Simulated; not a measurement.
The numbers below are computed, except where a source is named.
Q: All-electron atom: Lr3+ in [Rn] 5f14. Level of theory: scalar-relativistic Kohn-Sham, r2SCAN, spin-polarised, spherical densities, finite nucleus; meta-GGA in the generalised Kohn-Sham scheme; Fermi nuclear charge, rms radius 5.95 fm (estimated from 0.836 A^(1/3) + 0.57 fm) (a radial shooting solver on a logarithmic mesh with Libxc functionals). Some entries of the table are withheld. Estimate them.

| orbital | occ. | eigenvalue (hartree) | r(max) (bohr) | <r^2> (bohr^2) |
|---|---|---|---|---|
| 1s | 2 | (1) | 0.006490 | 0.0001869 |
| 2s | 2 | (2) | 0.04014 | 0.002747 |
| 2p | 6 | (3) | 0.03566 | 0.002641 |
| 3s | 2 | -291.0929 | 0.1147 | 0.01766 |
| 3p | 6 | -228.5077 | 0.1205 | 0.01999 |
| 3d | 10 | -183.3936 | 0.09926 | (4) |
| 4s | 2 | -79.85250 | 0.2543 | 0.07966 |
| 4p | 6 | -59.46586 | 0.2774 | 0.09633 |
| 4d | 10 | -42.18430 | 0.2799 | 0.1041 |
| 4f | 14 | -25.07652 | 0.2389 | 0.09727 |
| 5s | 2 | -19.43456 | 0.5156 | 0.3226 |
| 5p | 6 | -12.88504 | 0.5795 | 0.4195 |
| 5d | 10 | -6.87121 | 0.6430 | 0.5605 |
| 6s | 2 | -3.59999 | 1.075 | (5) |
| 6p | 6 | -2.06672 | 1.313 | 2.458 |
| 5f | 14 | -1.38737 | (6) | 1.158 |
| 7s | 0 | -0.89253 | 2.579 | 8.923 |
| 6d | 0 | -0.84625 | 1.837 | 5.645 |

A: 
(1) 1s eigenvalue (hartree): -5656.967
(2) 2s eigenvalue (hartree): -1109.138
(3) 2p eigenvalue (hartree): -878.5720
(4) 3d <r^2> (bohr^2): 0.01687
(5) 6s <r^2> (bohr^2): 1.544
(6) 5f r(max) (bohr): 0.7609

Timing: the calculation behind this needed 0.33 s of wall time on one thread (processor not recorded).
